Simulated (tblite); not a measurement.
Species: C3H8GeO3Si2.
SMILES with atom numbers: `[CH:1]#[C:2][SiH2:3][O:4][Ge@@H:5]([CH:6]=[O:7])[O:8][SiH3:9]` (hydrogens: H10 on C1; H11, H12 on Si3; H13 on Ge5; H14 on C6; H15, H16, H17 on Si9)

Computed with GFN2-xTB (tblite), gas phase: L-BFGS steps from a force-field or distance-geometry start until the largest atomic force falls under 0.01 eV/Å.

Step 44: E = -765.4416 eV
```
atom  x, y, z in Å  |  force x, y, z in eV/Å
C1      2.5455    2.0748    0.1312    0.014   0.023   0.010
C2      2.4484    0.9104    0.4198    0.021   0.099  -0.032
Si3     2.1886   -0.8843    0.8076   -0.056   0.092   0.086
O4      0.7683   -1.3731    0.1529   -0.047   0.000  -0.015
Ge5    -0.7600   -0.9670   -0.5621    0.094   0.116  -0.144
C6     -1.8779   -2.6315   -0.3493   -0.030  -0.117   0.022
O7     -2.5366   -3.1121   -1.2192   -0.033   0.015  -0.054
O8     -1.4739    0.2951    0.3880   -0.060   0.042   0.038
Si9    -1.6703    1.8931    0.6540    0.028   0.043   0.010
H10     2.6508    3.0972   -0.1124   -0.017  -0.126   0.035
H11     2.0728   -1.0845    2.2567   -0.015   0.024  -0.037
H12     3.2169   -1.7091    0.1730   -0.038  -0.016  -0.060
H13    -0.5197   -0.3466   -1.9424    0.021  -0.117   0.086
H14    -1.8288   -3.1171    0.6496    0.035   0.089   0.029
H15    -3.1054    2.0655    0.8898    0.027  -0.095   0.032
H16    -0.8424    2.2204    1.8135   -0.002  -0.010  -0.009
H17    -1.2831    2.6808   -0.5220    0.058  -0.062   0.004
```

Step 45: E = -765.4464 eV
```
atom  x, y, z in Å  |  force x, y, z in eV/Å
C1      2.5439    2.0773    0.1308    0.027   0.030   0.014
C2      2.4549    0.9118    0.4158    0.010   0.051  -0.005
Si3     2.1900   -0.8808    0.8101   -0.062   0.116   0.023
O4      0.7692   -1.3643    0.1555   -0.067  -0.015  -0.018
Ge5    -0.7568   -0.9659   -0.5652    0.075   0.052  -0.099
C6     -1.8748   -2.6319   -0.3517   -0.057  -0.016   0.026
O7     -2.5431   -3.1077   -1.2169   -0.016  -0.015  -0.051
O8     -1.4821    0.2907    0.3825   -0.061   0.007   0.046
Si9    -1.6722    1.8870    0.6577    0.059   0.044  -0.006
H10     2.6490    3.0995   -0.1079   -0.016  -0.079   0.015
H11     2.0669   -1.0770    2.2556   -0.004   0.016   0.020
H12     3.2076   -1.7108    0.1681   -0.007  -0.027  -0.051
H13    -0.5126   -0.3501   -1.9390    0.031  -0.077   0.018
H14    -1.8333   -3.1029    0.6533    0.038   0.039   0.034
H15    -3.1082    2.0557    0.8879    0.032  -0.079   0.048
H16    -0.8306    2.2117    1.8085   -0.029  -0.014   0.004
H17    -1.2749    2.6696   -0.5165    0.045  -0.032  -0.018
```

Step 46: E = -765.4489 eV
```
atom  x, y, z in Å  |  force x, y, z in eV/Å
C1      2.5440    2.0800    0.1306    0.026   0.017   0.019
C2      2.4599    0.9139    0.4121   -0.001  -0.002   0.020
Si3     2.1892   -0.8758    0.8125   -0.021   0.069  -0.039
O4      0.7666   -1.3571    0.1614   -0.062  -0.018  -0.016
Ge5    -0.7533   -0.9632   -0.5680    0.005  -0.024  -0.026
C6     -1.8719   -2.6329   -0.3536   -0.080   0.058   0.014
O7     -2.5475   -3.1041   -1.2161    0.017  -0.026  -0.013
O8     -1.4926    0.2867    0.3807   -0.039  -0.032   0.024
Si9    -1.6724    1.8828    0.6600    0.068   0.033  -0.018
H10     2.6469    3.1006   -0.1046   -0.006   0.006  -0.010
H11     2.0630   -1.0720    2.2556    0.006   0.015   0.053
H12     3.1984   -1.7133    0.1612   -0.023   0.001  -0.018
H13    -0.5051   -0.3533   -1.9366    0.042  -0.033  -0.044
H14    -1.8350   -3.0943    0.6563    0.037   0.015   0.006
H15    -3.1086    2.0476    0.8866    0.027  -0.058   0.060
H16    -0.8215    2.2051    1.8041   -0.037  -0.012   0.023
H17    -1.2672    2.6612   -0.5131    0.039  -0.010  -0.037
```

Step 47: E = -765.4501 eV
```
atom  x, y, z in Å  |  force x, y, z in eV/Å
C1      2.5441    2.0810    0.1308    0.025   0.013   0.019
C2      2.4607    0.9150    0.4110   -0.004  -0.017   0.027
Si3     2.1882   -0.8731    0.8129   -0.014   0.026  -0.042
O4      0.7643   -1.3547    0.1648   -0.041  -0.015  -0.007
Ge5    -0.7518   -0.9619   -0.5691   -0.039  -0.041   0.001
C6     -1.8713   -2.6319   -0.3542   -0.076   0.078   0.003
O7     -2.5484   -3.1023   -1.2161    0.024  -0.031   0.003
O8     -1.4986    0.2847    0.3802   -0.022  -0.033   0.009
Si9    -1.6715    1.8819    0.6603    0.048  -0.001  -0.019
H10     2.6464    3.1009   -0.1037    0.000   0.047  -0.021
H11     2.0632   -1.0700    2.2561    0.009   0.018   0.049
H12     3.1933   -1.7143    0.1578   -0.028   0.014  -0.006
H13    -0.5010   -0.3554   -1.9366    0.045  -0.016  -0.061
H14    -1.8342   -3.0906    0.6571    0.031   0.008  -0.002
H15    -3.1080    2.0447    0.8875    0.034  -0.047   0.059
H16    -0.8189    2.2013    1.8030   -0.030  -0.006   0.035
H17    -1.2635    2.6567   -0.5131    0.040   0.003  -0.048
```

Question: Estimate the geometry and energy of step 48. (The exact step hangs on the optimiser's Hessian estimate; all steps are aligned on step 47, rigid shifts and turns removed.)

Answer: E = -765.4524 eV, largest force 0.125 eV/Å
```
atom  x, y, z in Å  |  force x, y, z in eV/Å
C1      2.5444    2.0841    0.1322    0.022   0.004   0.018
C2      2.4624    0.9176    0.4096   -0.009  -0.018   0.027
Si3     2.1858   -0.8676    0.8121    0.025  -0.057  -0.020
O4      0.7608   -1.3515    0.1690   -0.016  -0.010   0.004
Ge5    -0.7481   -0.9608   -0.5731   -0.114  -0.047   0.022
C6     -1.8718   -2.6257   -0.3546   -0.075   0.064   0.000
O7     -2.5513   -3.0978   -1.2143    0.036  -0.029   0.037
O8     -1.5110    0.2782    0.3776    0.017  -0.033  -0.020
Si9    -1.6689    1.8774    0.6602    0.019  -0.040  -0.021
H10     2.6456    3.1030   -0.1011    0.008   0.099  -0.031
H11     2.0634   -1.0640    2.2568    0.011   0.023   0.027
H12     3.1859   -1.7161    0.1539   -0.045   0.043   0.014
H13    -0.4921   -0.3613   -1.9411    0.047   0.008  -0.070
H14    -1.8351   -3.0779    0.6611    0.015   0.007  -0.036
H15    -3.1052    2.0367    0.8916    0.041  -0.026   0.055
H16    -0.8152    2.1905    1.8033   -0.020   0.001   0.039
H17    -1.2565    2.6472   -0.5145    0.037   0.013  -0.045
```

The energy changes by -0.0023 eV. The first-order estimate −F·Δx gives -0.0032 eV and the mean of the old and new forces, exact on a quadratic surface, -0.0023 eV. The step makes an angle of 67° with the force vector and moves no atom by more than 0.014 Å.

What follows is the cost of the whole relaxation. On one thread, Arm Neoverse N1 (aarch64), no GPU, shared host with 64 logical CPUs at a one-minute load of 59, this took 2.8 s wall.
